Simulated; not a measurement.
The same redistribution along the group B, Al, Ga, In.

Program: an electronic-structure code. Geometries: PBE0-D4/def2-TZVP. ΔE: electronic, gas phase. CCSD(T)/CBS adds triple-zeta CCSD(T) − MP2 to the extrapolated MP2 energy (def2 sets, frozen cores). This one scheme is used for every species. Elements past krypton have def2 core potentials. For Ga, In, Te outer-core shells are correlated without core-valence functions, which leaves a few kJ/mol of doubt a bond. Scalar relativity is left out up to krypton. Each species was taken in one conformer, which may not be the lowest.

Q: Order these by ΔE at CCSD(T)/CBS, lowest first. (Best estimate.)
A. `C[CH2][Ga]([F])[F]` + `CNC[TeH]` → `C[NH][Ga]([F])[F]` + `CCC[TeH]`
B. `CCB(F)F` + `CNC[TeH]` → `CNB(F)F` + `CCC[TeH]`
C. `C[CH2][Al]([F])[F]` + `CNC[TeH]` → `C[NH][Al]([F])[F]` + `CCC[TeH]`
D. `C[CH2][In]([F])[F]` + `CNC[TeH]` → `C[NH][In]([F])[F]` + `CCC[TeH]`

A: B (-140.3 kJ/mol), C (-124.0 kJ/mol), A (-67.0 kJ/mol), D (-38.6 kJ/mol).

Largest T1 diagnostic: 0.016, for `C[NH][In]([F])[F]`.

Wall times of runs on species here (9 to 12 atoms): PBE0-D4/def2-TZVP relaxation (10 runs), 14 to 65 s each; PBE0-D4/def2-TZVP vibrational analysis (9 runs), 89 s to 3.8 min each. They ran on 2 to 4 threads of Arm Neoverse V1 or Arm Neoverse V2 (where recorded). Some hosts were shared, and the program was a development build.
